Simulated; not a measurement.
Np IV, configuration [Rn] 5f4 (the NIST ground configuration). Method: non-relativistic Kohn-Sham, TPSS, spin-polarised, spherical densities, point nucleus; open shells are filled with parallel spins first (spin-orbit coupling, left out, can overturn this in heavy ions); meta-GGA in the generalised Kohn-Sham scheme; relativity is left out, which matters for an element this heavy; computed with a radial shooting solver on a logarithmic mesh with Libxc functionals.

Normalised radial functions P(r) = r R(r), r in bohr:

r,5d up,6s down
0.00151,0.0000,0.0425
0.00203,0.0001,0.0543
0.00273,0.0002,0.0681
0.00367,0.0005,0.0831
0.004895,0.0012,0.0973
0.006581,0.0027,0.1082
0.008849,0.0061,0.1100
0.0119,0.0136,0.0952
0.01599,0.0292,0.0559
0.0215,0.0599,-0.0113
0.02891,0.1161,-0.0966
0.03856,0.2050,-0.1653
0.05184,0.3303,-0.1672
0.0697,0.4552,-0.0544
0.09371,0.4887,0.1389
0.126,0.3066,0.2516
0.1694,-0.1276,0.1047
0.2278,-0.5949,-0.2260
0.3038,-0.6655,-0.3372
0.4084,-0.1036,0.0223
0.5491,0.7645,0.4712
0.7382,1.2563,0.3468
0.9925,1.0675,-0.3367
1.334,0.5622,-0.8856
1.794,0.1851,-0.8599
2.393,0.0374,-0.4867
3.217,0.0036,-0.1548
4.325,0.0001,-0.0261
5.815,0.0000,-0.0019

5d up: eigenvalue -134.40 eV, 2 radial nodes at r = 0.157, 0.424 bohr, <r> = 0.860 bohr, 90 % of the charge inside 1.25 bohr. 6s down: eigenvalue -58.066 eV, 5 radial nodes at r = 0.0206, 0.0762, 0.187, 0.403, 0.869 bohr, <r> = 1.66 bohr, 90 % of the charge inside 2.34 bohr.

Time and hardware: the calculation behind this needed 0.27 s of wall time on one thread (processor not recorded).
